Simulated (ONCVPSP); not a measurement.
# Building the ONCV potential for Th (LDA (Perdew-Wang 92), scalar-relativistic).

ONCVPSP 4.0.1 was run on this input:

```
# ATOM AND REFERENCE CONFIGURATION
# atsym  z   nc   nv     iexc    psfile
  Th 90.00   13    4  -001012      upf
#
#   n    l    f
    1    0    2.00
    2    0    2.00
    2    1    6.00
    3    0    2.00
    3    1    6.00
    3    2   10.00
    4    0    2.00
    4    1    6.00
    4    2   10.00
    4    3   14.00
    5    0    2.00
    5    1    6.00
    5    2   10.00
    6    0    2.00
    6    1    6.00
    6    2    3.00
    7    0    1.00
#
# PSEUDOPOTENTIAL AND OPTIMIZATION
# lmax
    3
#
#   l,   rc,      ep,       ncon, nbas, qcut
    0    2.15    0.00    5    8    4.40
    1    2.10    0.00    4    8    3.30
    2    3.25    0.00    4    9    3.30
    3    3.00    0.10    4    7    4.10
#
# LOCAL POTENTIAL
# lloc, lpopt,  rc(5),   dvloc0
    4    5    1.50    0.00
#
# VANDERBILT-KLEINMAN-BYLANDER PROJECTORs
# l, nproj, debl
    0    2    1.50
    1    3    1.20
    2    2    1.60
    3    3    2.30
#
# MODEL CORE CHARGE
# icmod, fcfact, rcfact
    3    4.50    1.55
#
# LOG DERIVATIVE ANALYSIS
# epsh1, epsh2, depsh
   -3.00    5.00    0.02
#
# OUTPUT GRID
# rlmax, drl
    6.00    0.01
#
# TEST CONFIGURATIONS
# ncnf
    4
# nvcnf
#   n    l    f
    4
    6    0    2.00
    6    1    6.00
    6    2    2.00
    7    0    2.00
#
    4
    6    0    2.00
    6    1    6.00
    6    2    2.00
    7    0    1.00
#
    4
    6    0    2.00
    6    1    6.00
    6    2    2.00
    7    0    0.00
#
    5
    6    0    2.00
    6    1    6.00
    6    2    1.00
    7    0    1.00
    5    3    1.00
#
```

Command:

```bash
oncvpsp.x < Th.dat > Th.out
```

The program printed (shortened: citation, most of the input echo, consistency checks and plot data are left out):

```
ONCVPSP  (Optimized Norm-Conservinng Vanderbilt PSeudopotential)
scalar-relativistic version 4.0.1

#   n    l    f        energy (Ha)
    1    0    2.00    -4.0417059E+03
    2    0    2.00    -7.4948140E+02
    2    1    6.00    -6.2712962E+02
    3    0    2.00    -1.8780322E+02
    3    1    6.00    -1.5366428E+02
    3    2   10.00    -1.2308034E+02
    4    0    2.00    -4.7158630E+01
    4    1    6.00    -3.6000320E+01
    4    2   10.00    -2.4452040E+01
    4    3   14.00    -1.2079048E+01
    5    0    2.00    -1.0375462E+01
    5    1    6.00    -6.9646727E+00
    5    2   10.00    -3.3052739E+00
    6    0    2.00    -1.6600012E+00
    6    1    6.00    -8.2943834E-01
    6    2    3.00    -9.7608468E-02
    7    0    1.00    -1.5494143E-01

Reference configufation results
  iterations    27
  all-electron total energy (Ha)   -2.64342019D+04

Begin loop to  construct optimized pseudo wave functions
and semi-local pseudopoentials for all angular momenta

Calculating optimized projector #   1

 for l=   0

    Fraction of norm inside rc  0.893410
    Optimizing pswf for qcut=   4.40 a_B^-1,  ecut=   9.67 Ha
    Residual kinetic energy error=  3.58D-03 Ha

    Energy error per electron        Cutoff
         Ha          eV             Ha
         0.01000     0.27211        8.32
         0.00100     0.02721       24.60
         0.00010     0.00272       34.81
         0.00001     0.00027       39.71

Calculating optimized projector #   2

 for l=   0

    Fraction of norm inside rc  0.054595
    Optimizing pswf for qcut=   4.40 a_B^-1,  ecut=   9.67 Ha
    Residual kinetic energy error=  1.09D-03 Ha

    Energy error per electron        Cutoff
         Ha          eV             Ha
         0.01000     0.27211        6.78
         0.00100     0.02721        9.78
         0.00010     0.00272       20.68
         0.00001     0.00027       36.70

   Wellstate for l =  1  n =  7
     eigenvalue =   0.3706
     asymptotic potential =   0.8706
     half-point radius =  4.0290

   Wellstate for l =  1  n =  8
     eigenvalue =   1.5706
     asymptotic potential =   2.0706
     half-point radius =  4.2260

Calculating optimized projector #   1

 for l=   1

    Fraction of norm inside rc  0.674600
    Optimizing pswf for qcut=   3.31 a_B^-1,  ecut=   5.47 Ha
    Residual kinetic energy error=  8.10D-03 Ha

    Energy error per electron        Cutoff
         Ha          eV             Ha
         0.01000     0.27211        4.21
         0.00100     0.02721       37.13
         0.00010     0.00272       46.89
         0.00001     0.00027       61.98

Calculating optimized projector #   2

 for l=   1

    Fraction of norm inside rc  0.141416
    Optimizing pswf for qcut=   3.31 a_B^-1,  ecut=   5.47 Ha
    Residual kinetic energy error=  6.09D-03 Ha

    Energy error per electron        Cutoff
         Ha          eV             Ha
         0.01000     0.27211        3.98
         0.00100     0.02721       13.20
         0.00010     0.00272       31.87
         0.00001     0.00027       58.85

Calculating optimized projector #   3

 for l=   1

    Fraction of norm inside rc  0.097612
    Optimizing pswf for qcut=   3.31 a_B^-1,  ecut=   5.47 Ha
    Residual kinetic energy error=  1.55D-02 Ha

    Energy error per electron        Cutoff
         Ha          eV             Ha
         0.01000     0.27211        6.63
         0.00100     0.02721       15.44
         0.00010     0.00272       30.55
         0.00001     0.00027       63.62

   Wellstate for l =  2  n =  8
     eigenvalue =   1.5024
     asymptotic potential =   2.0024
     half-point radius =  5.1807

Calculating optimized projector #   1

 for l=   2

    Fraction of norm inside rc  0.576412
    Optimizing pswf for qcut=   3.30 a_B^-1,  ecut=   5.43 Ha
    Residual kinetic energy error=  4.09D-05 Ha

    Energy error per electron        Cutoff
         Ha          eV             Ha
         0.01000     0.27211        3.03
         0.00100     0.02721        4.12
         0.00010     0.00272        5.27
         0.00001     0.00027        9.22

Calculating optimized projector #   2

 for l=   2

    Fraction of norm inside rc  0.278146
    Optimizing pswf for qcut=   3.30 a_B^-1,  ecut=   5.43 Ha
    Residual kinetic energy error=  5.99D-04 Ha

    Energy error per electron        Cutoff
         Ha          eV             Ha
         0.01000     0.27211        4.08
         0.00100     0.02721        5.31
         0.00010     0.00272        9.42
         0.00001     0.00027       19.76

WARNING wellstate: localized bound state found for n= 5 l= 3
WARNING this state with energy -0.11210070
WARNING will be used for the first projector

   Wellstate for l =  3  n =  8
     eigenvalue =   2.1879
     asymptotic potential =   2.6879
     half-point radius =  5.2935

   Wellstate for l =  3  n = 10
     eigenvalue =   4.4879
     asymptotic potential =   4.9879
     half-point radius =  5.4374

Calculating optimized projector #   1

 for l=   3

    Fraction of norm inside rc  0.935123
    Optimizing pswf for qcut=   4.11 a_B^-1,  ecut=   8.43 Ha
    Residual kinetic energy error=  1.68D-02 Ha

    Energy error per electron        Cutoff
         Ha          eV             Ha
         0.01000     0.27211        9.95
         0.00100     0.02721       21.39
         0.00010     0.00272       27.01
         0.00001     0.00027       39.76

Calculating optimized projector #   2

 for l=   3

    Fraction of norm inside rc  0.221052
    Optimizing pswf for qcut=   4.11 a_B^-1,  ecut=   8.43 Ha
    Residual kinetic energy error=  2.49D-01 Ha

    Energy error per electron        Cutoff
         Ha          eV             Ha
         0.01000     0.27211       25.96
         0.00100     0.02721       30.44
         0.00010     0.00272       38.70
         0.00001     0.00027       56.72

Calculating optimized projector #   3

 for l=   3

    Fraction of norm inside rc  0.167941
    Optimizing pswf for qcut=   4.11 a_B^-1,  ecut=   8.43 Ha
    Residual kinetic energy error=  9.65D-01 Ha

    Energy error per electron        Cutoff
         Ha          eV             Ha
         0.01000     0.27211       20.44
         0.00100     0.02721       33.18
         0.00010     0.00272       37.33
         0.00001     0.00027       40.15

Construct Vanderbilt / Kleinmman-Bylander projectors

B matrix Hermiticity error, ll=   0
   1   2    1.4246E-04

  Orthonormal projector coefficients  1.0367E+01  1.5829E+00

B matrix Hermiticity error, ll=   1
   1   2    1.4398E-04
   1   3   -2.6885E-04
   2   3    8.6146E-05

  Orthonormal projector coefficients  1.8798E+01  7.5182E+00  1.8981E+00

B matrix Hermiticity error, ll=   2
   1   2   -8.8726E-05

  Orthonormal projector coefficients  4.4653E+00  4.6582E-01

B matrix Hermiticity error, ll=   3
   1   2    2.2152E-04
   1   3    3.9531E-04
   2   3   -1.4780E-04

  Orthonormal projector coefficients  1.7749E+01 -4.7591E+00 -2.2980E+00

Model core correction analysis
  based on d2Exc/dn_idn_j

d2excae - all-electron derivatives

   -2.121085D-02   -1.742060D-02   -5.527346D-03   -1.848208D-03
   -1.742061D-02   -1.838992D-02   -9.377965D-03   -3.592568D-03
   -5.527359D-03   -9.377900D-03   -1.437546D-02   -1.389789D-02
   -1.848194D-03   -3.592299D-03   -1.389482D-02   -1.933613D-02

d2excps - pseudofunction derivatives with no core correction

   -3.528251D-02   -2.551248D-02   -7.429413D-03   -3.169817D-03
   -2.551367D-02   -2.271480D-02   -1.049175D-02   -4.365258D-03
   -7.429728D-03   -1.049177D-02   -1.467813D-02   -1.404006D-02
   -3.170085D-03   -4.365034D-03   -1.403700D-02   -1.947919D-02

rms 2nd derivative error    4.758225E-03

rmatch, rhocmatch    1.3500    2.9000

Teter function model core charge with specified parameters

d2excps - pseudofunction derivatives with core correction

   -2.063104D-02   -1.619550D-02   -5.503031D-03   -1.957786D-03
   -1.619555D-02   -1.605726D-02   -8.721721D-03   -3.620390D-03
   -5.503022D-03   -8.721576D-03   -1.394856D-02   -1.384666D-02
   -1.957767D-03   -3.620107D-03   -1.384358D-02   -1.931705D-02

rms 2nd derivative error    7.848223E-04

Pseudoatom total energy  -36.356904

Diagnostic tests using Vanderbilt-Kleinman-Bylander pseudopotentials
  1 or more projectors used as specified by nproj input data

   l    rcore       rmatch      e in        delta e   norm test  slope test

   0   2.1527025   2.2180633  -1.6600012  -0.0000247   0.9999884   0.9999762
   0   2.1527025   2.2180633  -0.1549414   0.0000027   1.0000396   1.0000318

   1   2.1018034   2.1656188  -0.8294383  -0.0000041   1.0000957   1.0001084
   1   2.1018034   2.1656188   0.3705617   0.0000007   1.0002603   1.0002603
   1   2.1018034   2.1656188   1.5705617   0.0000236   1.0003278   1.0003278

   2   3.2527051   3.3514643  -0.0976085  -0.0000001   1.0000212   1.0000237
   2   3.2527051   3.3514643   1.5023915   0.0000148   1.0001298   1.0001298

   3   3.0093378   3.1007078  -0.1121007  -0.0000008   1.0000845   1.0000852
   3   3.0093378   3.1007078   2.1878993   0.0000017   1.0002134   1.0002134
   3   3.0093378   3.1007078   4.4878993   0.0000375   1.0000490   1.0000490

 Testing for bound ghosts
   n   l    E NL Schr. Eq   E Basis Diag.   E Cutoff

   1   0       -1.660026       -1.660024     56.95
       0                       -1.560969     56.95  WARNING - GHOST(-)
   2   0       -0.154939       -0.119344     56.95

   2   1       -0.829442       -0.829373     89.45

   3   2       -0.097609       -0.096884     41.86

   4   3       -0.112102       -0.112043     43.04

 Testing for highly-localized positive-energy ghosts
       l    <radius>/rc     E Basis Diag.   E Cutoff

       1        0.463686        5.894761     89.45  WARNING - GHOST(+)

       1        0.798722       48.320765     89.45  WARNING - GHOST(+)

       3        0.862497       20.542225     43.04  WARNING - GHOST(+)

       3        0.551826       33.992886     43.04  WARNING - GHOST(+)

Test configuration 0

   n   l     f        eae           eps        diff
   1   0  2.0000-4041.70588292
   2   0  2.0000 -749.48139674
   2   1  6.0000 -627.12962470
   3   0  2.0000 -187.80322185
   3   1  6.0000 -153.66428313
   3   2 10.0000 -123.08034491
   4   0  2.0000  -47.15863042
   4   1  6.0000  -36.00031977
   4   2 10.0000  -24.45203983
   4   3 14.0000  -12.07904781
   5   0  2.0000  -10.37546222
   5   1  6.0000   -6.96467269
   5   2 10.0000   -3.30527393
   6   0  2.0000   -1.66000121   -1.66002594   -2.47D-05
   6   1  6.0000   -0.82943834   -0.82944246   -4.12D-06
   6   2  3.0000   -0.09760847   -0.09760852   -5.13D-08
   7   0  1.0000   -0.15494143   -0.15493875    2.68D-06

    Total energies and differences
      AE_ref= -2.64342019D+04  AE_tst= -2.64342019D+04  dif=  0.00D+00
      PS_ref= -3.63569041D+01  PS_tst= -3.63569041D+01  dif= -2.84D-14
      PSP excitation error=  2.84D-14

Test configuration 1

   n   l     f        eae           eps        diff
   1   0  2.0000-4041.74244746
   2   0  2.0000 -749.51981930
   2   1  6.0000 -627.16801338
   3   0  2.0000 -187.84132150
   3   1  6.0000 -153.70237227
   3   2 10.0000 -123.11860242
   4   0  2.0000  -47.19645712
   4   1  6.0000  -36.03813182
   4   2 10.0000  -24.48988298
   4   3 14.0000  -12.11687405
   5   0  2.0000  -10.41316956
   5   1  6.0000   -7.00235313
   5   2 10.0000   -3.34303967
   6   0  2.0000   -1.69671610   -1.69584235    8.74D-04
   6   1  6.0000   -0.86283675   -0.86266872    1.68D-04
   6   2  2.0000   -0.11784541   -0.11809807   -2.53D-04
   7   0  2.0000   -0.16785143   -0.16772217    1.29D-04

    Total energies and differences
      AE_ref= -2.64342019D+04  AE_tst= -2.64342556D+04  dif= -5.37D-02
      PS_ref= -3.63569041D+01  PS_tst= -3.64105252D+01  dif= -5.36D-02
      PSP excitation error= -5.51D-05

Test configuration 2

   n   l     f        eae           eps        diff
   1   0  2.0000-4041.96795359
   2   0  2.0000 -749.74453424
   2   1  6.0000 -627.39272946
   3   0  2.0000 -188.06611678
   3   1  6.0000 -153.92716684
   3   2 10.0000 -123.34333997
   4   0  2.0000  -47.42126630
   4   1  6.0000  -36.26292909
   4   2 10.0000  -24.71465612
   4   3 14.0000  -12.34164937
   5   0  2.0000  -10.63768150
   5   1  6.0000   -7.22675541
   5   2 10.0000   -3.56718222
   6   0  2.0000   -1.91984152   -1.91927910    5.62D-04
   6   1  6.0000   -1.08485997   -1.08477031    8.97D-05
   6   2  2.0000   -0.32446354   -0.32466286   -1.99D-04
   7   0  1.0000   -0.35685952   -0.35679031    6.92D-05

    Total energies and differences
      AE_ref= -2.64342019D+04  AE_tst= -2.64339951D+04  dif=  2.07D-01
      PS_ref= -3.63569041D+01  PS_tst= -3.61500561D+01  dif=  2.07D-01
      PSP excitation error= -3.31D-05

Test configuration 3

   n   l     f        eae           eps        diff
   1   0  2.0000-4042.22747382
   2   0  2.0000 -750.00301439
   2   1  6.0000 -627.65120642
   3   0  2.0000 -188.32462215
   3   1  6.0000 -154.18566755
   3   2 10.0000 -123.60178072
   4   0  2.0000  -47.67968565
   4   1  6.0000  -36.52131682
   4   2 10.0000  -24.97300284
   4   3 14.0000  -12.59999370
   5   0  2.0000  -10.89541075
   5   1  6.0000   -7.48424356
   5   2 10.0000   -3.82415528
   6   0  2.0000   -2.17438738   -2.17423822    1.49D-04
   6   1  6.0000   -1.33661695   -1.33669526   -7.83D-05
   6   2  2.0000   -0.55503339   -0.55519888   -1.65D-04

    Total energies and differences
      AE_ref= -2.64342019D+04  AE_tst= -2.64335367D+04  dif=  6.65D-01
      PS_ref= -3.63569041D+01  PS_tst= -3.56915141D+01  dif=  6.65D-01
      PSP excitation error= -1.63D-04

Test configuration 4

   n   l     f        eae           eps        diff
   1   0  2.0000-4041.81628195
   2   0  2.0000 -749.58458753
   2   1  6.0000 -627.23356493
   3   0  2.0000 -187.89388002
   3   1  6.0000 -153.75499394
   3   2 10.0000 -123.17200320
   4   0  2.0000  -47.25112342
   4   1  6.0000  -36.09322722
   4   2 10.0000  -24.54505061
   4   3 14.0000  -12.17076585
   5   0  2.0000  -10.47073156
   5   1  6.0000   -7.06333069
   5   2 10.0000   -3.41307893
   6   0  2.0000   -1.81806517   -1.83803252   -2.00D-02
   6   1  6.0000   -1.00809188   -1.01774560   -9.65D-03
   6   2  1.0000   -0.28990811   -0.29028129   -3.73D-04
   7   0  1.0000   -0.33764258   -0.33730968    3.33D-04
   5   3  1.0000   -0.26621983   -0.30103112   -3.48D-02

    Total energies and differences
      AE_ref= -2.64342019D+04  AE_tst= -2.64340059D+04  dif=  1.96D-01
      PS_ref= -3.63569041D+01  PS_tst= -3.61770468D+01  dif=  1.80D-01
      PSP excitation error=  1.61D-02
```

Note: ghosts flagged at negative energy: s at -42.5 eV; GHOST(+) flagged for p at 160.4 eV, f at 559.0 eV. A true bound ghost makes a file unfit for plane-wave use.

The run took about 8.4 s on one core of a shared server CPU.
